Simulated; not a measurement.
W62+, 12 electrons, occupied as [He] 2s2 2p5 3s2 4f1 (not the ground configuration). All-electron calculation, Dirac Kohn-Sham, PBE, spin-unpolarised, spherical densities, point nucleus; open shells fill j = l - 1/2 first. Program: a radial shooting solver on a logarithmic mesh with Libxc functionals.

Spin-orbit splittings of the eigenvalues, e(l+1/2) - e(l-1/2), with zeta = 2 splitting/(2l+1) and mean radii in bohr:

shell  occ.  splitting (eV)  zeta (eV)  <r> j=l-1/2  <r> j=l+1/2
2p        5            1415      943.2      0.06229      0.06986
4f        1           16.58      4.738       0.2776       0.2799

Time and hardware: the run behind this needed 0.09 s of wall time on one thread of Arm Neoverse N1. The host was shared, so the time is rough.
